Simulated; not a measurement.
Q: Charge is removed step by step from the 6d level of neutral uranium, starting from [Rn] 5f3 6d1 7s2. All-electron calculation, scalar-relativistic Kohn-Sham, LDA (Slater exchange, Perdew-Wang correlation), spin-unpolarised, spherical densities, finite nucleus; Fermi nuclear charge, rms radius 5.8571 fm. Program: a radial shooting solver on a logarithmic mesh with Libxc functionals. At the starting occupation the eigenvalue is -2.477 eV. Estimate the energy to remove one whole electron from this level, the eigenvalue at the end, and how far E(n) bends from a straight line.

A: Delta-SCF 5.582 eV; final eigenvalue -8.929 eV; the deviation from the straight line is -0.808 eV at 0.5 electron removed, the largest on the grid computed. Slater's transition state (half an electron removed) gives 5.524 eV. Integrating minus the eigenvalue over the occupation (Janak's theorem) gives 5.584 eV. In this scalar-relativistic scheme the density is built from large components alone, so the theorem holds only approximately. The mean slope of the eigenvalue, de/dn, is 6.45 eV per electron. Ionisation energy of U in the NIST Atomic Spectra Database: 6.194 eV (measured).

Beside tabulated values, note that spin-unpolarised runs miss the spin-polarisation part of the exchange energy of open shells, and scalar-relativistic runs lack spin-orbit coupling.

Run times: 9 timed runs behind this took 0.15 to 0.16 s of wall time each (median 0.15 s), on one thread (processor not recorded).
